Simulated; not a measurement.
Reaction (ligand exchange at a B–C bond): `BC#CBO` + CH₃SH → `CSBO` + `BC#C`

Calculated with an electronic-structure code (gas phase, PBE0-D4/def2-TZVP geometries, no zero-point term in ΔE). CCSD(T)/CBS adds triple-zeta CCSD(T) − MP2 to the extrapolated MP2 energy (def2 sets, frozen cores). This one scheme is used for every species. Functionals use def2-TZVPP. Each species was taken in one conformer, which may not be the lowest.

```json
{"level": "PBE-D4", "ΔE (eV)": "-0.14"}
{"level": "ωB97X-V", "ΔE (eV)": "-0.17"}
{"level": "BHLYP", "ΔE (eV)": "-0.09"}
{"level": "MP2/def2-SVP", "ΔE (eV)": "-0.22"}
```

Q: What does CCSD(T)/CBS give? (Best estimate.)

A: the program gave: -0.19 eV. The listed levels differ from it by 0.05, 0.02, 0.10, -0.03 eV.

Largest T1 diagnostic among the species: 0.016.

In def2-TZVPP, CCSD(T) changes the Hartree–Fock value by −0.12 eV (the triples alone add −0.02 eV) and MP2 changes it by −0.18 eV. From BLYP to BHLYP (50 % exact exchange), in def2-TZVPP and without D4, ΔE moves by −0.04 eV. Leaving LDA and LC-ωPBE aside and taking each functional with its dispersion term where it has one, the values, not all of them listed here, spread over 0.09 eV, from PBE-QIDH to BLYP-D4. LDA lies −0.04 eV from PBE without D4.

CCSD(T)/CBS has its own doubt, a few kJ/mol and more with outer-core shells, so smaller differences from it don't rank the levels.

Wall-clock times of runs on species here (6 to 9 atoms): CCSD(T)/def2-SVP single point (4 runs), 0.2 to 4.8 s each; PBE0-D4/def2-TZVP vibrational analysis (3 runs), 7.5 s to 2.3 min each. They ran on 2 to 4 threads of various Arm Neoverse and Intel Xeon processors (where recorded). Some hosts were shared, and the program was a development build.
